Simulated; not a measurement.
A nudged elastic band was laid between two geometries of Cl3In + H2 (6 atoms, charge 0, multiplicity 1).

All numbers below come from an electronic-structure code, RKS B3LYP-D4/def2-SVP.

```yaml
movable_images: 5
climbing_image: yes
spring: 5.0 eV/Å²
optimiser: quadratic models (default)
start_path: through a guess of the saddle point
force_threshold: 0.05 eV/Å
iteration_limit: 60
end_points: relaxed
```

Image 0:

```xyz
6
Properties=species:S:1:pos:R:3
In 0.006 0.217 0.170
Cl 0.001 0.779 2.443
Cl 2.027 0.069 -0.999
Cl -2.015 -0.009 -0.987
H 0.079 -2.468 0.666
H 0.061 -2.190 1.377
```

Image 6:

```xyz
6
Properties=species:S:1:pos:R:3
In 0.029 -0.764 -0.469
Cl 0.020 -0.019 2.405
Cl 1.966 0.471 -1.024
Cl -1.966 0.381 -1.015
H 0.067 -2.431 -0.063
H 0.043 -1.239 2.837
```

(1) What changes between the two ends?

(2) What energy profile does the band end with?

(3) What is the geometry of the highest image?

(4) What are the harmonic wavenumbers there?

## Answers

(1) Bonds broken: In1–Cl2, H5–H6. Bonds formed: In1–H5, Cl2–H6. Cl3In + H2 becomes Cl3H2In.

(2) The forces met the threshold. The highest image is number 3 of 0 to 6, 124.9 kJ/mol above the first end and 68.9 kJ/mol above the last; the last end lies 56.0 kJ/mol above the first. A vibrational analysis at the climbing image gives one clearly imaginary mode, 1133i cm⁻¹: a first-order saddle point. The orbitals stay closed-shell, which can raise the energy where a bond breaks towards radicals; this wasn't checked here.

```tsv
image	path coordinate (Å)	energy (kJ/mol)	In1–Cl2 (Å)	H5–H6 (Å)	In1–H5 (Å)
0	0.00	0.0	2.34	0.76	2.73
1	0.51	6.8	2.36	0.77	2.58
2	1.03	53.6	2.44	0.80	2.21
3	1.54	124.9	2.64	1.09	1.90
4	2.09	79.4	2.90	1.72	1.74
5	2.65	60.8	2.96	2.40	1.72
6	3.20	56.0	2.97	3.14	1.72
```

(3) 
```xyz
6
Properties=species:S:1:pos:R:3
In 0.020 -0.425 -0.155
Cl 0.024 -0.023 2.454
Cl 2.068 0.184 -1.109
Cl -2.056 0.118 -1.087
H 0.055 -2.046 0.844
H 0.048 -1.410 1.724
```

(4) 1133i, 74, 87, 107, 281, 320, 351, 395, 984, 1034, 1372, 1549 cm⁻¹.

The run took 110 s on 2 threads of Arm Neoverse V1 (shared host), peak memory 0.21 GiB.
